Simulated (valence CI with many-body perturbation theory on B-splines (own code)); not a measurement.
**Level structure of No95+**

Computed by relativistic CI+MBPT: five valence electrons over a frozen Dirac-Fock core [He], radial functions for each j: 11 s, 11 p, 10 d, 8 f, 5 g, 2 h, with the one-electron correlation potential Σ1 (screened to all orders), the two-electron term Σ2, the three-electron term Σ3, Breit, model QED; selected single and double excitations, second order for the rest, scaled by the run's own slope (own B-spline code, finite nucleus).

No measured spectrum was set against this ion. As an estimate, large intervals hold to a few tenths of a per cent, small ones and those within an open d or f shell to about a per cent. Among the levels kept, up to 7100 cm⁻¹ of a level comes from second order outside the variational space, and about a tenth of that is noise between levels of different J, which matters for small intervals.

Levels 1 to 45 of 117, with energies above the lowest level, (2s^2 2p1/2^2 2p3/2) J=3/2. "Leading %" is the weight of the configuration and term that name the level; weights of strongly mixed levels are sums over their largest components and can fall short. In the jj column 3d3/2^4 stands for four electrons in 3d with j = 3/2. Lifetimes count E1, E2, E3, M1 and M2 decay at the calculated energies, and are blank where another channel may lead or the interval is too uncertain; long ones can be off by a factor of two.

```csv
No.,Configuration,Term,J,E (eV),Leading %,Lifetime,Second component,Leading jj
1,2s²2p³,²P°,3/2,0,50,,28 % 2s²2p³ ²D°,2s^2 2p1/2^2 2p3/2 (100 %)
2,2s²2p³,⁴S°,3/2,6676,56,406 fs,44 % 2s²2p³ ²D°,2s^2 2p1/2 2p3/2^2 (100 %)
3,2s²2p³,²D°,5/2,6693,100,2.14 ps,,2s^2 2p1/2 2p3/2^2 (100 %)
4,2s²2p³,²P°,1/2,6789,100,764 fs,,2s^2 2p1/2 2p3/2^2 (100 %)
5,2s2p⁴,⁴P,5/2,7265,68,10.6 fs,32 % 2s2p⁴ ²D,2s 2p1/2^2 2p3/2^2 (100 %)
6,2s2p⁴,²S,1/2,7438,66,3.23 fs,23 % 2s2p⁴ ⁴P,2s 2p1/2^2 2p3/2^2 (100 %)
7,2s2p⁴,²P,3/2,7440,54,1.66 fs,34 % 2s2p⁴ ²D,2s 2p1/2^2 2p3/2^2 (100 %)
8,2s²2p³,²P°,3/2,13500,50,144 fs,28 % 2s²2p³ ²D°,2s^2 2p3/2^3 (99 %)
9,2s2p⁴,⁴P,3/2,14001,87,3.33 fs,9 % 2s2p⁴ ²D,2s 2p1/2 2p3/2^3 (100 %)
10,2s2p⁴,²D,5/2,14042,68,3.38 fs,32 % 2s2p⁴ ⁴P,2s 2p1/2 2p3/2^3 (100 %)
11,2s2p⁴,²P,1/2,14167,66,1.40 fs,34 % 2s2p⁴ ⁴P,2s 2p1/2 2p3/2^3 (100 %)
12,2s2p⁴,²D,3/2,14167,57,1.41 fs,42 % 2s2p⁴ ²P,2s 2p1/2 2p3/2^3 (100 %)
13,2p⁵,²P°,3/2,14819,99,1.13 fs,,2p1/2^2 2p3/2^3 (99 %)
14,2s²2p²3s,⁴P,1/2,16281,45,778 as,33 % 2s²2p²3s ²S,2s^2 2p1/2^2 3s (100 %)
15,2s²2p²3p,²P°,1/2,16460,48,50.8 fs,37 % 2s²2p²3p ⁴D°,2s^2 2p1/2^2 3p1/2 (100 %)
16,2s²2p²3p,²P°,3/2,18445,36,17.1 fs,19 % 2s²2p²3p ⁴D°,2s^2 2p1/2^2 3p3/2 (100 %)
17,2s²2p²3d,²D,3/2,18575,44,1.01 fs,31 % 2s²2p²3d ⁴F,2s^2 2p1/2^2 3d3/2 (100 %)
18,2s²2p²3d,²D,5/2,19017,38,179 as,18 % 2s²2p²3d ⁴D,2s^2 2p1/2^2 3d5/2 (100 %)
19,2s2p⁴,⁴P,1/2,20905,43,1.64 fs,34 % 2s2p⁴ ²S,2s 2p3/2^4 (100 %)
20,2p⁵,²P°,1/2,21558,100,838 as,,2p1/2 2p3/2^4 (100 %)
21,2s²2p²3s,⁴P,3/2,23000,88,1.32 fs,9 % 2s²2p²3s ²P,2s^2 2p1/2 2p3/2 3s (100 %)
22,2s²2p²3s,²D,5/2,23014,66,1.17 fs,34 % 2s²2p²3s ⁴P,2s^2 2p1/2 2p3/2 3s (100 %)
23,2s²2p²3s,²P,1/2,23015,67,585 as,33 % 2s²2p²3s ⁴P,2s^2 2p1/2 2p3/2 3s (100 %)
24,2s²2p²3s,²D,3/2,23027,64,612 as,35 % 2s²2p²3s ²P,2s^2 2p1/2 2p3/2 3s (100 %)
25,2s²2p²3p,⁴P°,1/2,23172,50,72.0 fs,28 % 2s²2p²3p ⁴D°,2s^2 2p1/2 2p3/2 3p1/2 (100 %)
26,2s²2p²3p,⁴D°,3/2,23176,53,64.2 fs,24 % 2s²2p²3p ²D°,2s^2 2p1/2 2p3/2 3p1/2 (100 %)
27,2s²2p²3p,²F°,5/2,23185,51,56.2 fs,30 % 2s²2p²3p ²D°,2s^2 2p1/2 2p3/2 3p1/2 (100 %)
28,2s²2p²3p,²P°,3/2,23274,43,34.8 fs,23 % 2s²2p²3p ²D°,2s^2 2p1/2 2p3/2 3p1/2 (99 %)
29,2s2p³3s,⁴P°,5/2,23529,50,1.54 fs,23 % 2s2p³3s ⁶S°,2s 2p1/2^2 2p3/2 3s (100 %)
30,2s2p³3s,²P°,3/2,23579,36,656 as,22 % 2s2p³3s ⁴S°,2s 2p1/2^2 2p3/2 3s (99 %)
31,2s2p³3s,²P°,1/2,23685,44,518 as,29 % 2s2p³3s ⁴D°,2s 2p1/2^2 2p3/2 3s (100 %)
32,2s2p³3s,²P°,3/2,23704,41,984 as,20 % 2s2p³3s ⁴S°,2s 2p1/2^2 2p3/2 3s (100 %)
33,2s2p³3p,²D,5/2,23719,27,439 as,19 % 2s2p³3p ⁴D,2s 2p1/2^2 2p3/2 3p1/2 (100 %)
34,2s2p³3p,⁴P,3/2,23724,30,1.11 fs,19 % 2s2p³3p ⁶P,2s 2p1/2^2 2p3/2 3p1/2 (100 %)
35,2s2p³3p,²P,1/2,23861,37,356 as,19 % 2s2p³3p ⁴P,2s 2p1/2^2 2p3/2 3p1/2 (100 %)
36,2s2p³3p,²D,3/2,23862,36,549 as,20 % 2s2p³3p ⁴F,2s 2p1/2^2 2p3/2 3p1/2 (100 %)
37,2s²2p²4s,⁴P,1/2,24062,45,1.35 fs,33 % 2s²2p²4s ²S,2s^2 2p1/2^2 4s (100 %)
38,2s²2p²4p,²P°,1/2,24132,48,2.01 fs,37 % 2s²2p²4p ⁴D°,2s^2 2p1/2^2 4p1/2 (100 %)
39,2s²2p²4p,²P°,3/2,24952,36,5.66 fs,19 % 2s²2p²4p ⁴D°,2s^2 2p1/2^2 4p3/2 (100 %)
40,2s²2p²4d,²D,3/2,25002,44,1.24 fs,31 % 2s²2p²4d ⁴F,2s^2 2p1/2^2 4d3/2 (100 %)
41,2s²2p²3p,⁴D°,5/2,25147,50,16.5 fs,36 % 2s²2p²3p ⁴P°,2s^2 2p1/2 2p3/2 3p3/2 (100 %)
42,2s²2p²3p,²P°,1/2,25151,38,16.0 fs,29 % 2s²2p²3p ⁴P°,2s^2 2p1/2 2p3/2 3p3/2 (100 %)
43,2s²2p²3p,²D°,3/2,25155,52,15.5 fs,20 % 2s²2p²3p ²P°,2s^2 2p1/2 2p3/2 3p3/2 (100 %)
44,2s²2p²3p,²F°,7/2,25157,66,15.0 fs,34 % 2s²2p²3p ⁴D°,2s^2 2p1/2 2p3/2 3p3/2 (100 %)
45,2s²2p²4d,²D,5/2,25189,37,567 as,17 % 2s²2p²4d ⁴D,2s^2 2p1/2^2 4d5/2 (99 %)
```

The ionisation energy to 2s²2p² ³P0 of the next ion comes out as 33196 eV (NIST: 33200 ± 400 eV (theoretical)). All 117 levels together are meant to be complete up to 30386 eV.

Run time: the run behind this took 2 min (wall time) on one thread of Arm Neoverse V1. The host was shared with other jobs, which can slow a run.
